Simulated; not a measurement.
Values are calculated unless marked as measured or tabulated.
Q: Species: the thorium ion Th3+. Configuration: [Rn] 6d1 (not the ground configuration). Level of theory: scalar-relativistic Kohn-Sham, PBE, spin-polarised, spherical densities, finite nucleus; open shells are filled with parallel spins first (spin-orbit coupling, left out, can overturn this in heavy ions); Fermi nuclear charge, rms radius 5.7848 fm (a radial shooting solver on a logarithmic mesh with Libxc functionals). Some entries of the table are withheld. Estimate them.

orbital,occ.,eigenvalue (eV),<r> (bohr)
1s down,1,-109932.9,0.01410
1s up,1,-109932.8,0.01410
2s up,1,-20406.58,0.05924
2s down,1,-20406.56,0.05924
2p up,3,-17093.65,0.05487
2p down,3,-17093.63,0.05487
3s up,1,-5132.003,0.1528
3s down,1,-5131.995,0.1528
3p up,3,-4206.394,0.1565
3p down,3,-4206.386,0.1565
3d up,5,-3373.062,0.1422
3d down,5,-3373.047,0.1422
4s up,1,-1307.295,0.3318
4s down,1,-1307.279,0.3318
4p up,3,-1004.460,0.3565
4p down,3,-1004.445,0.3565
4d up,5,-689.4429,0.3706
4d down,5,-689.4246,0.3706
4f up,7,-352.1865,0.3702
4f down,7,-352.1664,0.3702
5s up,1,-305.5545,0.6975
5s down,1,-305.4942,0.6975
5p up,3,-213.2360,0.7846
5p down,3,-213.1818,0.7846
5d up,5,-113.5035,(1)
5d down,5,-113.4552,(2)
6s up,1,-68.2297,1.529
6s down,1,-67.9409,1.524
6p up,3,(3),1.841
6p down,3,(4),1.832
6d up,1,-23.2165,2.574
6d down,0,-22.4611,2.568

A: 
(1) 5d up <r> (bohr): 0.9281
(2) 5d down <r> (bohr): 0.9278
(3) 6p up eigenvalue (eV): -45.4743
(4) 6p down eigenvalue (eV): -44.9489

Run time: the run behind this took 0.24 s (wall time) on one thread (processor not recorded).
